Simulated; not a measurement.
`C[CH](C)[InH2]` and `C[CH](C)[Ge][F]` differ in one atom or group.

PBE0-D4/def2-TZVP geometries, multiplicity 1. Each molecule was computed in one conformer, which needn't be the lowest.

Elements past krypton have def2 core potentials. Scalar relativity is left out up to krypton.

```json
{"property": "HOMO–LUMO gap (PBE/def2-TZVPP) / eV", "`C[CH](C)[InH2]`": "3.38"}
{"property": "HOMO energy (PBE/def2-TZVPP) / eV", "`C[CH](C)[InH2]`": "-5.69"}
{"property": "size of the dipole moment (B3LYP/def2-TZVPP) / D", "`C[CH](C)[InH2]`": "0.95"}
{"property": "HOMO–LUMO gap (ωB97M-V/def2-TZVPP) / eV", "`C[CH](C)[InH2]`": "8.74"}
{"property": "size of the dipole moment (PBE/def2-TZVPP) / D", "`C[CH](C)[InH2]`": "0.99"}
{"property": "LUMO energy (B3LYP/def2-TZVPP) / eV", "`C[CH](C)[InH2]`": "-1.86"}
```

Q: Give the same properties after the change, and the shifts. (Estimate.)

A: the program gave:
```tsv
property	`C[CH](C)[Ge][F]`	shift
HOMO–LUMO gap (PBE/def2-TZVPP) / eV	2.16	-1.22
HOMO energy (PBE/def2-TZVPP) / eV	-5.33	0.36
size of the dipole moment (B3LYP/def2-TZVPP) / D	2.10	1.15
HOMO–LUMO gap (ωB97M-V/def2-TZVPP) / eV	8.12	-0.62
size of the dipole moment (PBE/def2-TZVPP) / D	1.97	0.98
LUMO energy (B3LYP/def2-TZVPP) / eV	-2.62	-0.76
```

With PBE0 the HOMO rises by 0.34 eV and the LUMO falls by 0.79 eV, so the gap narrows by about 1.13 eV. PBE moves the HOMO by 0.36 eV and ωB97M-V by 0.35 eV. Dipoles are sizes alone; their direction can turn.

B3LYP here is the variant with VWN-RPA as its local correlation; programs differ in this.

Wall times of runs on species here (12 to 13 atoms): PBE0-D4/def2-TZVPP single point (2 runs), 3.3 to 7 s each; B97M-V/def2-TZVPP single point (2 runs), 8 to 18 s each; wB97M-V/def2-TZVPP single point (2 runs), 11 to 24 s each; PBE0-D4/def2-TZVP relaxation (2 runs), 45 to 79 s each; PBE0-D4/def2-TZVP vibrational analysis (2 runs), 3.3 to 10 min each. They ran on 2 to 4 threads of Intel Xeon Platinum 8488C (where recorded). Some hosts were shared with other jobs. The program was a development build.
